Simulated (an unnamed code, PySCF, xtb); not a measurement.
Gas-phase reaction 2 R1 → P1, each structure at its B3LYP-D3(BJ)/def2-TZVP stationary point, reached from a drawn start (curvature not checked).
P1, H6N2 (SMILES N.N) (charge 0, multiplicity 1, Z-matrix in Å and degrees):
```
N
H 1 1.0135
H 1 1.0136 2 107.53
H 1 1.0140 2 107.60 3 -115.55
H 1 2.2377 2 122.61 3 142.80
N 5 1.0190 1 161.33 2 116.06
H 6 1.0139 5 107.57 1 -121.95
H 6 1.0139 7 106.89 5 115.31
```
R1, NH3 (SMILES N) (charge 0, multiplicity 1, Z-matrix in Å and degrees):
```
N
H 1 1.0136
H 1 1.0136 2 107.33
H 1 1.0136 2 107.33 3 -115.10
```

| level | reaction energy (kcal/mol) | minus CCSD(T)/CBS(aug-cc-pVTZ, aug-cc-pVQZ) |
|---|---|---|
| GFN2-xTB | -2.54 | 0.57 |
| HF/aug-cc-pVDZ | -1.69 | 1.41 |
| HF/aug-cc-pVQZ | -1.35 | 1.76 |
| SVWN5/def2-TZVPPD | -5.50 | -2.40 |
| PBE/def2-TZVPPD | -3.20 | -0.10 |
| PBE-D3(BJ)/def2-TZVPPD | -3.74 | -0.64 |
| PBE-D4/def2-TZVPPD | -3.74 | -0.64 |
| BLYP-D3(BJ)/def2-TZVPPD | -3.18 | -0.07 |
| BLYP-D4/def2-TZVPPD | -3.24 | -0.14 |
| revPBE/def2-TZVPPD | -1.89 | 1.21 |
| revPBE-D4/def2-TZVPPD | -3.18 | -0.07 |
| r2SCAN/def2-TZVPPD | -3.03 | 0.07 |
| r2SCAN-D4/def2-TZVPPD | -3.22 | -0.11 |
| B97M-V/def2-TZVPPD | -3.13 | -0.02 |
| B3LYP/def2-TZVPPD | -2.49 | 0.62 |
| B3LYP-D4/def2-TZVPPD | -3.30 | -0.19 |
| PBE0/def2-TZVPPD | -3.02 | 0.09 |
| PBE0-D3(BJ)/def2-TZVPPD | -3.51 | -0.40 |
| PBE0-D4/def2-TZVPPD | -3.50 | -0.40 |
| BHLYP-D3(BJ)/def2-TZVPPD | -3.30 | -0.19 |
| BHLYP-D4/def2-TZVPPD | -3.27 | -0.17 |
| M06-2X/def2-TZVPPD | -3.05 | 0.05 |
| CAM-B3LYP/def2-TZVPPD | -2.97 | 0.13 |
| CAM-B3LYP-D3(BJ)/def2-TZVPPD | -3.42 | -0.32 |
| CAM-B3LYP-D4/def2-TZVPPD | -3.47 | -0.36 |
| wB97X-V/def2-TZVPPD | -3.13 | -0.03 |
| wB97M-V/def2-TZVPPD | -3.14 | -0.04 |
| MP2/aug-cc-pVDZ | -3.60 | -0.50 |
| MP2/aug-cc-pVTZ | -3.26 | -0.16 |
| MP2/aug-cc-pVQZ | -3.19 | -0.09 |
| SCS-MP2/aug-cc-pVDZ | -3.20 | -0.10 |
| SCS-MP2/aug-cc-pVTZ | -2.84 | 0.26 |
| SCS-MP2/aug-cc-pVQZ | -2.76 | 0.34 |
| CCSD/aug-cc-pVDZ | -3.28 | -0.17 |
| CCSD/aug-cc-pVTZ | -2.95 | 0.16 |
| CCSD/aug-cc-pVQZ | -2.86 | 0.25 |
| CCSD(T)/aug-cc-pVDZ | -3.58 | -0.47 |
| CCSD(T)/aug-cc-pVTZ | -3.24 | -0.14 |
| CCSD(T)/aug-cc-pVQZ | -3.16 | -0.05 |
| CCSD(T)/CBS(aug-cc-pVTZ, aug-cc-pVQZ) | -3.11 | 0.00 |

 The comparison column counts from a level with limits of its own.

P less R. No zero-point or thermal terms. One arrangement of each flexible species, with no search for the lowest. No counterpoise correction.

Correlated levels freeze the cores. CBS(a, b) extrapolates the correlation energy as X⁻³ and adds the Hartree–Fock energy of set b.

Programs: unnamed code (Gaussian basis) for Hartree–Fock, density functionals and correlated methods; PySCF for M06-2X and the D3/D4 terms; xtb for the GFN methods. No computed number here is a measurement.

The unnamed code is a quantum-chemistry and plane-wave program.
